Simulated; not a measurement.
One change: `O[B-]1(Cl)OC(C(F)(F)F)=CC(C(F)(F)F)=[O+]1` becomes `[F][Zn-]1[O]C(C(F)(F)F)=CC(C(F)(F)F)=[O+]1`.

PBE0-D4/def2-TZVP geometries, multiplicity 1. Each molecule was computed in one conformer, which needn't be the lowest.

Scalar relativity is left out up to krypton.

```csv
property,`O[B-]1(Cl)OC(C(F)(F)F)=CC(C(F)(F)F)=[O+]1`
HOMO–LUMO gap (ωB97M-V/def2-TZVPP) / eV,9.32
HOMO–LUMO gap (PBE/def2-TZVPP) / eV,2.82
HOMO energy (PBE0/def2-TZVPP) / eV,-8.73
size of the dipole moment (PBE/def2-TZVPP) / D,2.09
HOMO–LUMO gap (B3LYP/def2-TZVPP) / eV,4.48
LUMO energy (ωB97M-V/def2-TZVPP) / eV,-1.65
```

Give the same properties after the change, and the shifts. (Best estimate.)

The program gave:
```json
{"property": "HOMO–LUMO gap (ωB97M-V/def2-TZVPP) / eV", "`[F][Zn-]1[O]C(C(F)(F)F)=CC(C(F)(F)F)=[O+]1`": "9.50", "shift": "0.18"}
{"property": "HOMO–LUMO gap (PBE/def2-TZVPP) / eV", "`[F][Zn-]1[O]C(C(F)(F)F)=CC(C(F)(F)F)=[O+]1`": "3.22", "shift": "0.40"}
{"property": "HOMO energy (PBE0/def2-TZVPP) / eV", "`[F][Zn-]1[O]C(C(F)(F)F)=CC(C(F)(F)F)=[O+]1`": "-8.71", "shift": "0.02"}
{"property": "size of the dipole moment (PBE/def2-TZVPP) / D", "`[F][Zn-]1[O]C(C(F)(F)F)=CC(C(F)(F)F)=[O+]1`": "2.95", "shift": "0.86"}
{"property": "HOMO–LUMO gap (B3LYP/def2-TZVPP) / eV", "`[F][Zn-]1[O]C(C(F)(F)F)=CC(C(F)(F)F)=[O+]1`": "4.87", "shift": "0.39"}
{"property": "LUMO energy (ωB97M-V/def2-TZVPP) / eV", "`[F][Zn-]1[O]C(C(F)(F)F)=CC(C(F)(F)F)=[O+]1`": "-1.31", "shift": "0.34"}
```

Dipoles are sizes alone; their direction can turn.

B3LYP here is the variant with VWN-RPA as its local correlation; programs differ in this.

Wall times of runs on species here (16 to 18 atoms): PBE0-D4/def2-TZVPP single point (2 runs), 2.3 to 3 s each on one NVIDIA H100 GPU, with 10 to 11 threads; PBE0-D4/def2-TZVP vibrational analysis, 2.5 min on one NVIDIA H100 GPU, with 11 threads. The processor was AMD EPYC 7R13 (where recorded). Some hosts were shared with other jobs. The program was a development build.
